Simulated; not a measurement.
Coulomb parameter of the 5f shell of the mendelevium ion Md2+ in the model configuration [Rn] 5f12 7s1, as a second difference U = [E(n + 0.5) + E(n - 0.5) - 2 E(n)] / (0.5)^2 with all orbitals relaxed. "Bare": the charge of the atom changes with n. "Screened": the 7s shell takes up the change at fixed total charge, which measures U(5f,5f) + U(7s,7s) - 2 U(5f,7s). All-electron calculation, Dirac Kohn-Sham, PBEsol, spin-unpolarised, spherical densities, finite nucleus; open shells are shared between the two j in proportion to 2j + 1; Fermi nuclear charge, rms radius 5.89 fm (estimated from 0.836 A^(1/3) + 0.57 fm). Program: a radial shooting solver on a logarithmic mesh with Libxc functionals.

| case | configuration | E - E(n) (eV) |
|---|---|---|
| start | [Rn] 5f12 7s1 | 0.000 |
| bare +0.5 | [Rn] 5f12.5 7s1 | -11.355 |
| bare -0.5 | [Rn] 5f11.5 7s1 | 15.160 |
| screened +0.5 | [Rn] 5f12.5 7s0.5 | -3.777 |
| screened -0.5 | [Rn] 5f11.5 7s1.5 | 4.940 |

U(bare) = 15.220 eV, U(screened by 7s) = 4.652 eV.

Run times: 5 timed runs behind this took 0.21 to 0.23 s of wall time each (median 0.22 s), on one thread (processor not recorded).
